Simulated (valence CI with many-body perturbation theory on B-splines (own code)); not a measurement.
The numbers below are computed, except where a source is named.
**Sensitivity of CI+MBPT for Mc¹⁰⁰⁺**

Method: valence CI with perturbative core correlation (CI+MBPT): five valence electrons over a frozen Dirac-Fock core [Ne], radial functions for each j: 6 s, 6 p, 5 d, 3 f, 1 g, with the one-electron correlation potential Σ1, the two-electron term Σ2, the three-electron term Σ3, Breit, model QED; selected CI, second order for the rest, scaled by the run's own slope (own B-spline code, finite nucleus).

The last digits are not significant, and no measured levels were compared; by estimate large intervals hold to a few tenths of a per cent, small ones and those within an open d or f shell to about a per cent. Among the levels kept, up to 580 cm⁻¹ of a level comes from second order outside the variational space, and about a tenth of that is noise between levels of different J, which matters for small intervals. The start configuration was taken from a lighter ion of the sequence.

The reference run has the lowest level (3s^2 3p1/2^2 3p3/2) J=3/2 and an ionisation energy of 17138.9 eV. Its largest variational space holds 10000 state functions.

Levels are named by their leading jj configuration (3d3/2^4 stands for four electrons in 3d with j = 3/2), which in mixed levels can hold well under half, so a name can repeat and another be missing. Letters in brackets count levels of one name in rising energy.

| Level | Reference (eV) | Shift (cm⁻¹) |
| --- | --- | --- |
| (3s^2 3p1/2^2 3d3/2) J=3/2 | 410.5 | -1070 |
| (3s^2 3p1/2^2 3d5/2) J=5/2 | 1048.4 | -1103 |
| (3s^2 3p1/2 3p3/2^2) J=3/2 | 3458.8 | -566 |
| (3s^2 3p1/2 3p3/2^2) J=5/2 | 3474.8 | -576 |
| (3s^2 3p1/2 3p3/2^2) J=1/2 | 3504.1 | -602 |
| (3s 3p1/2^2 3p3/2^2) J=5/2 | 3802.0 | +109 |
| (3s^2 3p1/2 3p3/2 3d3/2) J=3/2 [a] | 3841.4 | -697 |
| (3s 3p1/2^2 3p3/2^2) J=1/2 | 3853.9 | -370 |
| (3s^2 3p1/2 3p3/2 3d3/2) J=5/2 [a] | 3857.7 | -1460 |
| (3s^2 3p1/2 3p3/2 3d3/2) J=1/2 [a] | 3867.7 | -1356 |
| (3s^2 3p1/2 3p3/2 3d3/2) J=3/2 [b] | 3868.8 | -1209 |
| (3s^2 3p1/2 3p3/2 3d3/2) J=7/2 | 3875.8 | -1534 |

The ionisation energy moves by -0.042 eV.

Which of these changes was made?
A. correlating orbitals by l 3 3 3 2 1 → 4 1 3 3 2; box radius (bohr) 0.83453 → 1.25
B. scale of Σ1 1 → 0; scale of Σ2 1 → 0; three-electron term on → off
C. logarithmic knot step 0.27 → 0.33

A. correlating orbitals by l 3 3 3 2 1 → 4 1 3 3 2; box radius (bohr) 0.83453 → 1.25.

Cost: 4 timed runs behind this took 11 to 12 s of wall time each, on one thread of Arm Neoverse V2. The hosts were shared with other jobs.
